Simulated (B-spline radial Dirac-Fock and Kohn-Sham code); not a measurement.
**Auger decay of the M1 hole in Md³⁺**

System: the Md³⁺ ion, [Rn] 5f12.

Level of theory: independent-particle radiative and Coulomb Auger rates from relativistic LDA hole-state orbitals, with Dirac-Fock energies; a B-spline atomic structure program. Kinetic energies are configuration averages from the vacuum level; the two-hole energies are estimated from single-hole states.

```
transition  kinetic energy (eV)  width (meV)  share (%)
   M1-M2O3                86.66          410        2.1
   M1-M3N3                369.1          563        2.8
   M1-M4N1                430.1          560        2.8
   M1-M5N1                703.3          745        3.7
   M1-M3N5                757.0          546        2.7
   M1-M3N6                    –         4300       21.5
   M1-M3N7                    –         5060       25.3
   M1-M3O6               1822.2          346        1.7
   M1-M3O7               1824.8          394        2.0
   M1-M5N7                    –          379        1.9
```

A dash stands for an energy that rests on an unreliable hole state.

Coster-Kronig rates are the weakest part of this model and often come out 1.5 to 2.5 times too large. The listed channels hold 66 % of the non-radiative rate. Summed by principal shells, of 20.0 eV in all: MMN 72.9 %, MMO 15.9 %, MNN 6.8 %, MNO 2.2 %, MMP 1.8 %, MNP 0.2 %.

Values without a named source are computed, but for edge energies of neutral atoms, which are taken from tables.
